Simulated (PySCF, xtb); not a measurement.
Al(Me)2(OH)(OH2) (C2H9AlO2), SMILES O.[CH3][Al]([CH3])[OH] (of its parts, which are bonded in the computed structure), neutral, multiplicity 1.

GFN2-xTB (xtb 6.7.1) at its own geometry gives an orbital gap of 6.35 eV and a dipole moment of 4.56 D.

Coordinates come from a B3LYP-D3(BJ)/def2-SVP optimisation. The structure was generated by enumeration; whether it is a known compound was not checked. One conformer was computed; it need not be the lowest.

**Question.** What does r2SCAN/def2-TZVP run with PySCF give? (Estimate from the structure and the level; the computed values follow.)

**Answer.** gap 6.00 eV (levels -6.02 and -0.03 eV), dipole 2.08 D.
